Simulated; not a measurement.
All-electron atom: Bh IV in [Rn] 5f14 6d4.

All-electron calculation, Dirac Kohn-Sham, AM05, spin-unpolarised, spherical densities, finite nucleus; open shells are shared between the two j in proportion to 2j + 1; Fermi nuclear charge, rms radius 5.97 fm (estimated from 0.836 A^(1/3) + 0.57 fm). Program: a radial shooting solver on a logarithmic mesh with Libxc functionals.

Energy parts (eV):
| part | energy |
|---|---|
| total | -1136670.58 |
| kinetic | 1545936.10 |
| electron-nucleus | -3074748.84 |
| Hartree | 409037.49 |
| exchange-correlation | -16895.33 |

Orbitals (lengths in bohr, moments of r in powers of bohr; r(90%) holds 90 % of the orbital's charge):
| orbital | occ. | eigenvalue (eV) | r(90%) | <r> | <r^4> |
|---|---|---|---|---|---|
| 1s1/2 | 2 | -169164.0 | 0.0202 | 0.01071 | 8.353e-08 |
| 2s1/2 | 2 | -33641.73 | 0.0707 | 0.04397 | 0.00001035 |
| 2p1/2 | 2 | -32706.96 | 0.0600 | 0.03456 | 5.536e-06 |
| 2p3/2 | 4 | -24326.50 | 0.0767 | 0.04706 | 0.00001446 |
| 3s1/2 | 2 | -8909.895 | 0.172 | 0.1158 | 0.0003700 |
| 3p1/2 | 2 | -8459.646 | 0.164 | 0.1075 | 0.0003019 |
| 3p3/2 | 4 | -6454.989 | 0.195 | 0.1298 | 0.0006038 |
| 3d3/2 | 4 | -5746.874 | 0.173 | 0.1109 | 0.0003670 |
| 3d5/2 | 6 | -5384.694 | 0.181 | 0.1171 | 0.0004403 |
| 4s1/2 | 2 | -2491.090 | 0.357 | 0.2488 | 0.007038 |
| 4p1/2 | 2 | -2274.738 | 0.355 | 0.2447 | 0.006854 |
| 4p3/2 | 4 | -1714.137 | 0.413 | 0.2861 | 0.01253 |
| 4d3/2 | 4 | -1374.937 | 0.411 | 0.2781 | 0.01209 |
| 4d5/2 | 6 | -1280.107 | 0.426 | 0.2895 | 0.01406 |
| 4f5/2 | 6 | -833.3096 | 0.412 | 0.2696 | 0.01204 |
| 4f7/2 | 8 | -805.9642 | 0.419 | 0.2749 | 0.01292 |
| 5s1/2 | 2 | -632.2770 | 0.700 | 0.4971 | 0.1066 |
| 5p1/2 | 2 | -538.3154 | 0.721 | 0.5076 | 0.1188 |
| 5p3/2 | 4 | -383.4997 | 0.840 | 0.5920 | 0.2193 |
| 5d3/2 | 4 | -246.2959 | 0.917 | 0.6344 | 0.3090 |
| 5d5/2 | 6 | -223.8774 | 0.957 | 0.6614 | 0.3656 |
| 6s1/2 | 2 | -125.5257 | 1.49 | 1.054 | 2.178 |
| 6p1/2 | 2 | -94.4024 | 1.63 | 1.143 | 3.112 |
| 5f5/2 | 6 | -66.6474 | 1.26 | 0.8202 | 1.127 |
| 6p3/2 | 4 | -66.3123 | 1.99 | 1.386 | 6.790 |
| 5f7/2 | 8 | -62.5448 | 1.30 | 0.8420 | 1.266 |
| 6d3/2 | 1.6 | -32.1599 | 2.73 | 1.841 | 23.64 |
| 6d5/2 | 2.4 | -29.9892 | 2.88 | 1.943 | 29.23 |

The highest occupied level is 6d5/2 at -29.989 eV. Summed over all electrons, <r^2> = 52.56 bohr^2, which gives a Langevin (diamagnetic) susceptibility term of -41.6 x 10^-6 cm^3/mol. For comparison, the ionisation energy in NIST's Atomic Spectra Database is 37.3 eV (semi-empirical). In exact Kohn-Sham theory the highest level is minus the ionisation energy, but local and semilocal functionals leave it too shallow, through self-interaction and a potential that decays too fast; potentials with the right tail come closer. The density falls to 0.001 e/bohr^3 at r = 3.65 bohr. The electron density at the nucleus is 2.237e+07 e/bohr^3.

Beside tabulated values, note that spin-unpolarised runs miss the spin-polarisation part of the exchange energy of open shells.

Timing: the run behind this took 0.27 s of wall time on one thread (processor not recorded).
